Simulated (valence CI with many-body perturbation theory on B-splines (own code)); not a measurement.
# Forbidden lines of Fl31+

Level of theory: relativistic CI+MBPT: five valence electrons over a frozen Dirac-Fock core [Xe] 4f14 5d10, radial functions for each j: 7 s, 7 p, 7 d, 7 f, 4 g, 2 h, with the one-electron correlation potential Σ1, the two-electron term Σ2, the three-electron term Σ3, Breit, model QED; selected CI, second order for the rest, scaled by the run's own slope (own B-spline code, finite nucleus).

The last digits are not significant, and no measured levels were compared; by estimate large intervals hold to a few tenths of a per cent, small ones and those within an open d or f shell to about a per cent. Core correlation moves these levels by up to 29000 cm⁻¹, and in measured spectra 5 to 20 % of such shifts remained as error; rates that hang on mixing are uncertain with them. Among the levels kept, up to 380 cm⁻¹ of a level comes from second order outside the variational space, and about a tenth of that is noise between levels of different J, which matters for small intervals. The start configuration was taken from a lighter ion of the sequence.

Lines 1 to 50 of 111 in falling wavelength, among levels below 163430 cm⁻¹, chosen from the decays that carry over 1 % of a level's rate. Wavelengths and rates use the calculated energies. Electric multipoles are in the length gauge, E1 and E2 with the static RPA response of the core. Weak lines are less certain than strong ones. Lines between different terms over intervals too small for the method are left out, as are lines whose strength nearly cancels. Where a level lies close to another of its J and parity, the split of strength between their lines is uncertain. The highest levels of a list are the least certain. Branching is blank where the lifetime is uncertain.

Levels are named by their leading jj configuration (3d3/2^4 stands for four electrons in 3d with j = 3/2), which in mixed levels can hold well under half, so a name can repeat and another be missing. Letters in brackets count levels of one name in rising energy.

| λ vac (nm) | Upper | Lower | Type | A (s⁻¹) | Branch % |
| --- | --- | --- | --- | --- | --- |
| 3051 | (5f5/2^4 5f7/2) J=13/2 | (5f5/2^4 5f7/2) J=11/2 [a] | M1 | 5.39e-01 | 6.9 |
| 1632 | (5f5/2^4 5f7/2) J=11/2 [a] | (5f5/2^4 5f7/2) J=9/2 [a] | M1 | 4.72e+00 | 27.8 |
| 1410 | (5f5/2^3 5f7/2 6s) J=17/2 | (5f5/2^3 5f7/2 6s) J=15/2 [a] | M1 | 8.45e+00 | 1.5 |
| 1403 | (5f5/2^4 5f7/2) J=1/2 | (5f5/2^4 5f7/2) J=3/2 [a] | M1 | 1.94e+01 | 88.3 |
| 1112 | (5f5/2^4 5f7/2) J=3/2 [b] | (5f5/2^4 5f7/2) J=5/2 [b] | M1 | 8.12e+00 | 1.9 |
| 1103 | (5f5/2^4 5f7/2) J=13/2 | (5f5/2^4 5f7/2) J=15/2 | M1 | 7.24e+00 | 93.1 |
| 971.4 | (5f5/2^4 5f7/2) J=9/2 [b] | (5f5/2^4 5f7/2) J=7/2 [b] | M1 | 2.18e+01 | 2.3 |
| 855.3 | (5f5/2^4 5f7/2) J=11/2 [b] | (5f5/2^4 5f7/2) J=9/2 [b] | M1 | 1.91e+01 | 7.7 |
| 745.9 | (5f5/2^4 5f7/2) J=15/2 | (5f5/2^4 6s) J=9/2 | E3 | 2.78e-12 |  |
| 707.3 | (5f5/2^4 6s) J=9/2 | (5f5/2^4 6s) J=7/2 | M1 | 9.45e+01 | 98.8 |
| 611.4 | (5f5/2^4 5f7/2) J=9/2 [b] | (5f5/2^4 5f7/2) J=11/2 [a] | M1 | 1.61e+01 | 1.7 |
| 600.1 | (5f5/2^4 5f7/2) J=5/2 [b] | (5f5/2^4 5f7/2) J=7/2 [b] | M1 | 5.19e+01 | 2.2 |
| 561.2 | (5f5/2^3 5f7/2 6s) J=13/2 [a] | (5f5/2^3 5f7/2 6s) J=11/2 [a] | M1 | 2.12e+02 | 4.3 |
| 504.7 | (5f5/2^3 5f7/2^2) J=7/2 [c] | (5f5/2^3 5f7/2^2) J=5/2 [a] | M1 | 9.19e+01 | 1.3 |
| 453.1 | (5f5/2^4 5f7/2) J=9/2 [a] | (5f5/2^4 5f7/2) J=7/2 [a] | M1 | 3.16e+02 | 96.7 |
| 444.8 | (5f5/2^4 5f7/2) J=9/2 [b] | (5f5/2^4 5f7/2) J=9/2 [a] | M1 | 2.30e+01 | 2.4 |
| 403.7 | (5f5/2^4 5f7/2) J=11/2 [b] | (5f5/2^4 5f7/2) J=13/2 | M1 | 5.70e+01 | 22.9 |
| 356.5 | (5f5/2^4 5f7/2) J=11/2 [b] | (5f5/2^4 5f7/2) J=11/2 [a] | M1 | 2.01e+01 | 8.1 |
| 345.7 | (5f5/2^4 5f7/2) J=7/2 [b] | (5f5/2^4 5f7/2) J=5/2 [a] | M1 | 5.29e+02 | 46.1 |
| 321.8 | (5f5/2^3 5f7/2^2) J=13/2 | (5f5/2^4 5f7/2) J=11/2 [b] | M1 | 7.86e+01 | 1.1 |
| 292.6 | (5f5/2^4 5f7/2) J=11/2 [b] | (5f5/2^4 5f7/2) J=9/2 [a] | M1 | 5.20e+01 | 20.9 |
| 291.9 | (5f5/2^4 5f7/2) J=7/2 [b] | (5f5/2^4 5f7/2) J=7/2 [a] | M1 | 2.82e+02 | 24.6 |
| 288.7 | (5f5/2^3 5f7/2 6s) J=13/2 [b] | (5f5/2^3 5f7/2 6s) J=11/2 [a] | M1 | 3.80e+02 | 1.6 |
| 254.6 | (5f5/2^3 5f7/2^2) J=11/2 | (5f5/2^4 5f7/2) J=9/2 [b] | M1 | 1.52e+02 | 1.7 |
| 237.8 | (5f5/2^3 5f7/2^2) J=9/2 [b] | (5f5/2^4 5f7/2) J=11/2 [b] | M1 | 2.88e+02 | 1.5 |
| 236.7 | (5f5/2^4 5f7/2) J=5/2 [b] | (5f5/2^4 5f7/2) J=3/2 [a] | M1 | 4.09e+02 | 17.7 |
| 234.0 | (5f5/2^3 5f7/2^2) J=3/2 [b] | (5f5/2^4 5f7/2) J=3/2 [b] | M1 | 6.40e+02 | 10.3 |
| 227.6 | (5f5/2^3 5f7/2^2) J=7/2 [b] | (5f5/2^4 5f7/2) J=5/2 [b] | M1 | 2.09e+02 | 2.1 |
| 226.7 | (5f5/2^4 5f7/2) J=3/2 [b] | (5f5/2^4 5f7/2) J=1/2 | M1 | 4.29e+01 | 10.2 |
| 224.4 | (5f5/2^4 5f7/2) J=9/2 [b] | (5f5/2^4 5f7/2) J=7/2 [a] | M1 | 2.52e+02 | 26.5 |
| 223.6 | (5f5/2^3 5f7/2^2) J=5/2 [b] | (5f5/2^4 5f7/2) J=5/2 [b] | M1 | 4.79e+02 | 1.9 |
| 219.3 | (5f5/2^4 5f7/2) J=5/2 [b] | (5f5/2^4 5f7/2) J=5/2 [a] | M1 | 2.27e+02 | 9.8 |
| 217.5 | (5f5/2^3 6s^2) J=9/2 | (5f5/2^4 5f7/2) J=9/2 [b] | M1 | 8.04e+01 | 1.2 |
| 214.7 | (5f5/2^3 5f7/2^2) J=7/2 [c] | (5f5/2^4 5f7/2) J=5/2 [b] | M1 | 1.23e+02 | 1.7 |
| 206.6 | (5f5/2^4 6s) J=1/2 | (5f5/2^4 6s) J=3/2 | M1 | 5.89e+01 | 13.0 |
| 198.8 | (5f5/2^3 5f7/2^2) J=7/2 [b] | (5f5/2^4 5f7/2) J=9/2 [b] | M1 | 3.46e+02 | 3.5 |
| 197.6 | (5f5/2^3 5f7/2 6s) J=1/2 | (5f5/2^4 6s) J=3/2 | M1 | 3.31e+03 | 59.1 |
| 196.4 | (5f5/2^4 5f7/2) J=5/2 [b] | (5f5/2^4 5f7/2) J=7/2 [a] | M1 | 2.12e+02 | 9.2 |
| 195.9 | (5f5/2^3 5f7/2^2) J=7/2 [a] | (5f5/2^4 5f7/2) J=7/2 [b] | M1 | 1.42e+03 | 9.5 |
| 195.2 | (5f5/2^4 5f7/2) J=3/2 [b] | (5f5/2^4 5f7/2) J=3/2 [a] | M1 | 5.63e+01 | 13.4 |
| 193.3 | (5f5/2^3 5f7/2^2) J=3/2 [b] | (5f5/2^4 5f7/2) J=5/2 [b] | M1 | 1.19e+03 | 19.3 |
| 190.5 | (5f5/2^3 5f7/2^2) J=15/2 [a] | (5f5/2^4 5f7/2) J=13/2 | M1 | 9.02e+02 | 11.8 |
| 188.4 | (5f5/2^3 5f7/2^2) J=9/2 [a] | (5f5/2^4 5f7/2) J=9/2 [a] | M1 | 1.47e+03 | 8.1 |
| 186.1 | (5f5/2^3 5f7/2 6s) J=11/2 [a] | (5f5/2^4 6s) J=9/2 | M1 | 7.01e+03 | 90.7 |
| 186.1 | (5f5/2^3 5f7/2^2) J=9/2 [b] | (5f5/2^4 5f7/2) J=9/2 [b] | M1 | 2.65e+03 | 14.0 |
| 183.2 | (5f5/2^4 5f7/2) J=3/2 [b] | (5f5/2^4 5f7/2) J=5/2 [a] | M1 | 4.30e+01 | 10.2 |
| 183.0 | (5f5/2^3 5f7/2 6s) J=5/2 [a] | (5f5/2^4 6s) J=5/2 | M1 | 5.91e+02 | 2.1 |
| 182.5 | (5f5/2^3 5f7/2 6s) J=9/2 [a] | (5f5/2^4 6s) J=9/2 | M1 | 5.04e+02 | 4.2 |
| 179.7 | (5f5/2^3 5f7/2^2) J=11/2 | (5f5/2^4 5f7/2) J=11/2 [a] | M1 | 3.03e+03 | 34.6 |
| 179.1 | (5f5/2^3 5f7/2^2) J=13/2 | (5f5/2^4 5f7/2) J=13/2 | M1 | 4.32e+03 | 61.8 |

Time and hardware: the calculation behind this needed 26 min (wall time) on one thread of Intel Xeon at 2.3 GHz. The host was shared with other jobs.
